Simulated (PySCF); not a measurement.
Molecule: SMILES CCCCCCC, C7H16.

Geometry (Å), atoms numbered from 1 in this order:
```xyz
23

C    -3.8220    0.3802   -0.1075
C    -2.5485   -0.3671    0.2537
C    -1.2775    0.3673   -0.1511
C     0.0026   -0.3730    0.2075
C     1.2725    0.3614   -0.1972
C     2.5537   -0.3791    0.1614
C     3.8170    0.3630   -0.2446
H    -4.7217   -0.1761    0.1966
H    -3.8894    0.5529   -1.1939
H    -3.8597    1.3664    0.3829
H    -2.5252   -0.5569    1.3417
H    -2.5561   -1.3647   -0.2206
H    -1.2973    0.5570   -1.2401
H    -1.2671    1.3663    0.3225
H    -0.0082   -1.3718   -0.2662
H     0.0218   -0.5625    1.2965
H     1.2839    1.3603    0.2766
H     1.2537    0.5513   -1.2862
H     2.5398   -1.3762   -0.3136
H     2.5684   -0.5697    1.2493
H     3.8457    0.5375   -1.3323
H     4.7244   -0.1983    0.0256
H     3.8771    1.3480    0.2460
```

Geometry PBE0-D3(BJ)/def2-SVP throughout; GIAO in PySCF 2.14.0 with density-fitted response routines, gas phase, one conformer, non-relativistic; equivalent atoms averaged; functional PBE0.

Problem. How do the shifts δ (against TMS at the same level) depend on the basis set? (ppm; last column core-seconds on shared hosts with different chips, so compare them loosely)

Solution. 
```tsv
basis set	functions	C3/C5	C4	C2/C6	C1/C7	H11/H12/H19/H20	H8/H9/H10/H21/H22/H23	H15/H16	H13/H14/H17/H18	core-s
STO-3G	51	29.9	29.7	26.7	20.3	0.75	0.72	0.70	0.70	5.7
pcSseg-0	95	35.7	34.6	25.8	18.1	1.18	1.10	1.12	1.08	10
6-31G	95	34.3	33.1	25.4	16.7	1.47	1.10	1.45	1.46	12
6-31G*	130	33.4	32.3	25.0	16.2	1.41	0.98	1.36	1.36	17
cc-pVDZ	178	37.0	35.6	28.0	17.1	1.20	0.90	1.13	1.11	25
def2-SVP	178	34.8	33.6	25.5	15.9	1.11	0.84	1.06	1.04	23
pcSseg-1	199	36.6	35.1	27.2	16.7	1.19	1.00	1.11	1.08	30
6-311+G(2d,p)	285	36.6	35.1	27.1	15.7	1.27	0.92	1.19	1.15	52
aug-cc-pVDZ	305	36.6	35.0	27.7	15.9	1.32	1.00	1.24	1.22	62
def2-TZVP	313	37.6	36.0	28.1	16.5	1.29	0.93	1.23	1.19	62
```

Problem. Which nucleus moves most, in ppm?

Solution. C3/C5 (sp3 CH2): from 29.9 ppm with STO-3G to 37.6 ppm with def2-TZVP. The smallest spread is 0.38 ppm, at H8/H9/H10/H21/H22/H23. Proton shifts span only some 12 ppm, so a few tenths of a ppm matter as much there as several ppm in carbon.

Problem. Taking the largest basis, def2-TZVP (313 functions), as the yardstick, rank the others by their worst heavy-atom deviation.

Solution. cc-pVDZ 0.6 ppm (178 functions), pcSseg-1 1.0 ppm (199 functions), 6-311+G(2d,p) 1.0 ppm (285 functions), aug-cc-pVDZ 1.0 ppm (305 functions), pcSseg-0 2.3 ppm (95 functions), def2-SVP 2.8 ppm (178 functions), 6-31G 3.2 ppm (95 functions), 6-31G* 4.1 ppm (130 functions), STO-3G 7.7 ppm (51 functions).

A small basis that lands close on one nucleus may do so by chance; judge by the trend and by all nuclei.

Hardware for the timed runs behind this: one thread of Arm Neoverse V2 (where recorded). Some machines were shared with other jobs.
